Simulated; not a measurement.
Input:
A basis named .json is the Basis Set Exchange file of that set.

Input:
```yaml
crystal:
  periodic: [false, false, false]
  atoms:
    - {symbol: P, position_ang: [-0.00000000, -0.00000000, -0.51471894]}
    - {symbol: O, position_ang: [0.00000000, 0.00000000, 0.96509801]}
basis:
  gaussian:
    orbitals: def2-TZVPP
    fitting: {mean_field: def2-universal-jkfit, correlation: def2-TZVPP-RIFIT.json}
magnetization: {spin_polarized: true, initial_magnetization: 1}
correlation: {method: mp2, electrons: outside_noble_gas}
```

### Question
What final total energy does it print?

### Answer
-415.97593 Eh (RI-MP2/def2-TZVPP). The basis has 73 functions.
